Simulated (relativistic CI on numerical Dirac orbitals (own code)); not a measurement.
# Fm2+: 4f photoemission

Computed with this model: Dirac-Coulomb-Breit CI, separate exchange-only KLI orbitals for each configuration, model QED, valence Slater integrals scaled by 0.8, multiplet model of photoemission in the sudden approximation; configurations [Rn] 5f12 → [Xe] 4f13 5d10 5f12 6s2 6p6; 300 K; Lorentzian 0.5 eV and Gaussian 0.6 eV FWHM. Energies are those of the free ion, without screening or charge transfer. The energies are binding energies and can lie tens of eV above those of solids. S is read from ⟨S²⟩ = S(S + 1).

Computed curve for free ion, scaled to 100 at the maximum (points under 2 are left out and the grid is thinned):

Energy (eV), Intensity and a bar:
```
    588.7        2.1 
    589.1        3.0 
    589.5        4.5 #
    590.0        9.7 ##
    590.4       24.3 #######
    590.8       57.6 #################
    591.2       90.7 ############################
    591.6       98.2 ##############################
    592.0       64.3 ###################
    592.5       28.4 ########
    592.9       17.5 #####
    593.3       11.6 ###
    593.7       11.8 ###
    594.1       21.0 ######
    594.6       22.9 #######
    595.0       16.7 #####
    595.4       15.9 ####
    595.8       14.1 ####
    596.2       12.1 ###
    596.6        9.0 ##
    597.1        8.9 ##
    597.5        8.2 ##
    597.9        4.8 #
    598.3        2.5 
    608.2        2.3 
    608.6        3.3 
    609.1        6.7 #
    609.5       16.1 ####
    609.9       35.6 ##########
    610.3       56.1 #################
    610.7       71.3 ######################
    611.2       64.2 ###################
    611.6       65.6 ####################
    612.0       40.1 ############
    612.4       17.2 #####
    612.8        8.2 ##
    613.2        4.7 #
    613.7        2.8 
    614.1        2.2 
    614.5        2.0
```

The ground state has S = 0.98, and the centroid lies at 600.32 eV.
